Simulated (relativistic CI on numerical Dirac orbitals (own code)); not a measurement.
# Forbidden transitions in Rg⁹⁺

Computed by Dirac-Coulomb-Breit CI, separate exchange-only KLI orbitals for each configuration, QED by a radiative potential, unscaled Slater integrals (own radial code, finite nucleus).

Configurations in the expansion (outside the closed core [Xe] 4f14 5d10 5f14 6s2): 6p6 6d2, 6p6 6d 7s, 6p6 7s2, 6p6 6d 6f, 6p6 6d 7p, 6p6 7s 7p, 6p5 6d3, 6p6 6f2, 6p6 6f 7s, 6p6 6d 6g, 6p6 7p2, 6p6 6d 7d, 6p6 5g 7s, 6p6 6d 8s, 6p6 5g2. Double excitations out of closed p, d and f shells are left out; levels of such configurations are missing from the list, as are those of other unlisted configurations, and high levels can miss mixing partners.

| λ vac (nm) | Lower | Upper | Type | A (s⁻¹) | log gf |
| --- | --- | --- | --- | --- | --- |
| 23.483 | 6p6 6d2 1G_4 [5] | 6p5 6d3 3H°_6 [83] | M2 | 1.26e+02 | -7.87 |
| 26.834 | 6p6 6d2 3F_4 [7] | 6p6 6d 6f 3H°_6 [63] | M2 | 1.59e+02 | -7.65 |
| 65.291 | 6p6 6d2 3F_3 [3] | 6p6 6d 7s 1D_2 [13] | E2 | 2.85e+03 | -6.04 |
| 69.827 | 6p6 6d2 3P_2 [4] | 6p6 6d 7s 1D_2 [13] | E2 | 2.44e+03 | -6.05 |
| 69.884 | 6p6 6d2 3F_2 [1] | 6p6 6d 7s 3D_2 [11] | E2 | 7.98e+03 | -5.53 |
| 70.449 | 6p6 6d2 3F_3 [3] | 6p6 6d 7s 3D_3 [12] | E2 | 4.14e+03 | -5.67 |
| 71.463 | 6p6 6d2 1G_4 [5] | 6p6 6d 7s 1D_2 [13] | E2 | 6.08e+03 | -5.63 |
| 72.209 | 6p6 6d2 3F_2 [1] | 6p6 6d 7s 3D_1 [10] | E2 | 7.93e+03 | -5.73 |
| 75.759 | 6p6 6d2 3P_2 [4] | 6p6 6d 7s 3D_3 [12] | E2 | 2.42e+03 | -5.84 |
| 77.690 | 6p6 6d2 1G_4 [5] | 6p6 6d 7s 3D_3 [12] | E2 | 4.57e+03 | -5.54 |
| 78.062 | 6p6 6d2 3P_1 [6] | 6p6 6d 7s 3D_3 [12] | E2 | 1.64e+03 | -5.98 |
| 81.837 | 6p6 6d2 3P_0 [2] | 6p6 6d 7s 3D_2 [11] | E2 | 1.34e+03 | -6.17 |
| 89.132 | 6p6 6d2 3F_4 [7] | 6p6 6d 7s 1D_2 [13] | E2 | 5.25e+03 | -5.50 |
| 89.578 | 6p6 6d2 3F_3 [3] | 6p6 6d 7s 3D_2 [11] | E2 | 2.67e+03 | -5.79 |
| 93.180 | 6p6 6d2 3P_2 [8] | 6p6 6d 7s 1D_2 [13] | E2 | 2.17e+03 | -5.85 |
| 93.433 | 6p6 6d2 3F_3 [3] | 6p6 6d 7s 3D_1 [10] | E2 | 1.87e+03 | -6.13 |
| 98.342 | 6p6 6d2 3P_2 [4] | 6p6 6d 7s 3D_2 [11] | E2 | 4.09e+02 | -6.53 |
| 99.031 | 6p6 6d2 3F_4 [7] | 6p6 6d 7s 3D_3 [12] | E2 | 1.73e+03 | -5.75 |
| 101.62 | 6p6 6d2 1G_4 [5] | 6p6 6d 7s 3D_2 [11] | E2 | 1.76e+03 | -5.86 |
| 103.01 | 6p6 6d2 3P_2 [4] | 6p6 6d 7s 3D_1 [10] | E2 | 1.08e+03 | -6.29 |
| 104.05 | 6p6 6d2 3P_2 [8] | 6p6 6d 7s 3D_3 [12] | E2 | 3.83e+02 | -6.36 |
| 107.31 | 6p6 6d2 3P_1 [6] | 6p6 6d 7s 3D_1 [10] | E2 | 8.98e+02 | -6.33 |
| 146.88 | 6p6 6d 7p 3F°_4 [26] | 6p5 6d3 5G°_6 [67] | E2 | 4.43e+01 | -6.73 |
| 151.17 | 6p6 6d 7p 3F°_4 [26] | 6p6 6d 6f 3H°_6 [63] | E2 | 7.38e+02 | -5.48 |
| 166.94 | 6p6 6d 6f 3H°_5 [41] | 6p5 6d3 3H°_6 [83] | M1 | 8.09e+01 | -6.36 |
| 177.05 | 6p6 6d2 3P_1 [6] | 6p6 6d2 1S_0 [9] | M1 | 2.09e+03 | -6.01 |
| 195.39 | 6p6 6d 6f 3H°_5 [48] | 6p5 6d3 3H°_6 [83] | M1 | 9.95e+01 | -6.13 |
| 216.77 | 6p6 6d 7s 3D_1 [10] | 6p6 6d 7s 1D_2 [13] | M1 | 5.35e+02 | -5.72 |
| 218.14 | 6p6 6d2 3F_3 [3] | 6p6 6d2 3P_2 [8] | M1 | 1.51e+02 | -6.27 |
| 220.74 | 6p6 6d2 3F_2 [1] | 6p6 6d2 3P_1 [6] | M1 | 4.57e+01 | -7.00 |
| 241.50 | 6p6 6d2 3F_2 [1] | 6p6 6d2 3P_2 [4] | M1 | 3.42e+02 | -5.83 |
| 244.10 | 6p6 6d2 3F_3 [3] | 6p6 6d2 3F_4 [7] | M1 | 7.25e+02 | -5.23 |
| 264.12 | 6p5 6d3 3H°_6 [45] | 6p5 6d3 3I°_7 [74] | M1 | 1.98e+02 | -5.51 |
| 274.72 | 6p6 6d 6f 3H°_5 [41] | 6p5 6d3 5G°_6 [67] | M1 | 1.62e+02 | -5.62 |
| 278.61 | 6p6 6d2 3P_2 [4] | 6p6 6d2 3P_2 [8] | M1 | 5.53e+02 | -5.49 |
| 290.14 | 6p6 6d 6f 3H°_5 [41] | 6p6 6d 6f 3H°_6 [63] | M1 | 7.62e+01 | -5.90 |
| 290.88 | 6p5 6d3 3G°_5 [57] | 6p5 6d3 3H°_6 [83] | M1 | 1.03e+02 | -5.77 |
| 312.51 | 6p6 6d2 3P_1 [6] | 6p6 6d2 3P_2 [8] | M1 | 2.26e+02 | -5.78 |
| 317.87 | 6p6 6d2 3F_2 [1] | 6p6 6d2 3F_3 [3] | M1 | 6.20e+02 | -5.18 |
| 329.91 | 6p6 6d 7s 3D_2 [11] | 6p6 6d 7s 3D_3 [12] | M1 | 3.84e+02 | -5.36 |
| 347.79 | 6p5 6d3 3H°_6 [45] | 6p5 6d3 5G°_6 [67] | M1 | 3.35e+02 | -5.10 |
| 360.51 | 6p6 6d2 1G_4 [5] | 6p6 6d2 3F_4 [7] | M1 | 1.78e+02 | -5.50 |
| 388.45 | 6p6 6d 6f 3H°_5 [48] | 6p6 6d 6f 3H°_6 [63] | M1 | 2.36e+02 | -5.16 |
| 409.82 | 6p6 6d2 3P_0 [2] | 6p6 6d2 3P_1 [6] | M1 | 2.03e+02 | -5.81 |
| 755.93 | 6p6 6d2 3F_3 [3] | 6p6 6d2 1G_4 [5] | M1 | 2.21e+01 | -5.77 |

Terms are leading LS components. Brackets give the number of a level in order of energy, since labels repeat. The list gives strong lines, with weight on those to low levels, among the lowest 200 of 245 levels, so that lines to higher ones, which can be the strongest, are missing. Levels whose partners in the same complex of configurations lie outside the list can be far off, and so can their lines. Rates are taken at the computed energies, electric ones in the length gauge.

At this charge energies of transitions that change n are usually good to better than 1 %, and those within a shell (Δn = 0) to a few per cent. Terms inside the open d or f shell come out 10 to 20 % too wide with unscaled integrals. Levels and lines within the n = 5 or 6 shells can be off by up to 10 % or somewhat more, and those that change n by about 2 %, since core polarisation is missing.

Question: From the table, what is the radiative lifetime of 6p6 6d 7s 3D_3?

Answer: The listed rates from this level add up to about 1.53e+04 s⁻¹, 99 % of its decay; with all channels τ = 6.50e-05 s.

LS names give the leading component of a level, which can be under half, so a name can repeat, a term be missing and a line seem to break the LS rules.

Time and hardware: the run behind this took 3.6 s of wall time on one thread of Arm Neoverse N1. The host was shared with other jobs, which can slow a run.
